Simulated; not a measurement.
Reactions of CH₆BNSSi, SMILES `BSC(=N)[SiH3]`.

Gas-phase electronic energies from the program, PBE0-D4/def2-TZVP geometries. CBS: MP2 limit from def2 TZ/QZ plus the TZ coupled-cluster correction, frozen cores. This one scheme is used for every species, atoms too. No spin–orbit coupling; open shells (•) take unrestricted orbitals. Spin–orbit coupling would lower the free atoms: a little for B, C, S, Si. def2 core potentials past Kr. Bonds to Te are less sure, by a few kJ/mol each and by 10 to 20 or more in all where they break to atoms, as the def2 sets lack core-valence functions. Each species was taken in one conformer, which may not be the lowest.

Task: Order these by ΔE at CCSD(T)/CBS, lowest first. (Estimate.)
A. `BSC(=N)[SiH3]` + `O[SiH](O)F` → `BO[SiH](O)F` + `N=C([SiH3])S`
B. `BSC(=N)[SiH3]` + HCl → `BCl` + `N=C([SiH3])S`
C. `BSC(=N)[SiH3]` + `OC[SiH2]Cl` → `BOC[SiH2]Cl` + `N=C([SiH3])S`
D. `BSC(=N)[SiH3]` + `BCC[SiH3]` → `BCCB` + `N=C([SiH3])S[SiH3]`
E. `BSC(=N)[SiH3]` → B• + C• + 6 H• + N• + S• + Si•
F. `BSC(=N)[SiH3]` + H₂Te → `N=C([SiH3])[TeH]` + `BS`

Result: C (-11.8 kcal/mol), A (-7.5 kcal/mol), F (-1.5 kcal/mol), B (+0.8 kcal/mol), D (+6.4 kcal/mol), E (+903.6 kcal/mol).

Largest T1 diagnostic: 0.015, for `BSC(=N)[SiH3]`.

Wall-clock times of runs on species here (2 to 13 atoms): PBE0-D4/def2-TZVP relaxation (14 runs), 0.65 to 90 s each on 2 to 4 threads; PBE0-D4/def2-TZVP vibrational analysis (9 runs), 1.5 s to 3.3 min each on 2 threads. They ran on various AMD EPYC, Arm Neoverse and Intel Xeon processors (where recorded). Some hosts were shared with other jobs. The program was a development build.
